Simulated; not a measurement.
The numbers below are computed, except where a source is named.
All-electron atom: Db2+ in [Rn] 5f14 6d2 7p1 (not the ground configuration). Code: a radial shooting solver on a logarithmic mesh with Libxc functionals. Model: scalar-relativistic Kohn-Sham, PBE, spin-polarised, spherical densities, point nucleus; open shells are filled with parallel spins first (spin-orbit coupling, left out, can overturn this in heavy ions).

Radial electron density D(r) = 4 pi r^2 rho(r):

| r (bohr) | D(r) (e/bohr) | spin D(r) |
|---|---|---|
| 0.0004781 | 20.62 | -0.0000559 |
| 0.0006583 | 29.88 | -0.0000798 |
| 0.0009066 | 42.65 | -0.000111 |
| 0.001249 | 59.64 | -0.000150 |
| 0.001719 | 81.05 | -0.000193 |
| 0.002368 | 106.0 | -0.000227 |
| 0.003261 | 131.4 | -0.000230 |
| 0.004491 | 151.8 | -0.000155 |
| 0.006184 | 160.2 | 0.0000647 |
| 0.008516 | 153.4 | 0.000514 |
| 0.01173 | 139.4 | 0.00128 |
| 0.01615 | 140.2 | 0.00251 |
| 0.02224 | 172.5 | 0.00485 |
| 0.03063 | 211.1 | 0.0107 |
| 0.04218 | 204.0 | 0.0250 |
| 0.05809 | 171.2 | 0.0480 |
| 0.07936 | 192.5 | 0.0527 |
| 0.1093 | 207.3 | 0.00633 |
| 0.1505 | 149.0 | -0.00673 |
| 0.2073 | 154.1 | 0.0823 |
| 0.2854 | 139.9 | 0.0328 |
| 0.3931 | 69.23 | 0.0508 |
| 0.5413 | 61.79 | 0.194 |
| 0.7454 | 46.79 | -0.0484 |
| 1.027 | 25.39 | 0.260 |
| 1.414 | 12.40 | 1.04 |
| 1.947 | 4.133 | 1.22 |
| 2.681 | 1.246 | 0.925 |
| 3.692 | 0.5206 | 0.509 |
| 5.085 | 0.1376 | 0.137 |
| 7.002 | 0.01248 | 0.0125 |
| 9.643 | 0.0002253 | 0.000225 |

D(r) has 5 maxima, at r = 0.00628, 0.0345, 0.0993, 0.236, 0.546 bohr, and minima at 0.0138, 0.0614, 0.171, 0.465 bohr, inside which lie 1.79, 10.66, 30.33, 63.04 electrons.

The run behind this took 0.24 s (wall time) on one thread (processor not recorded).
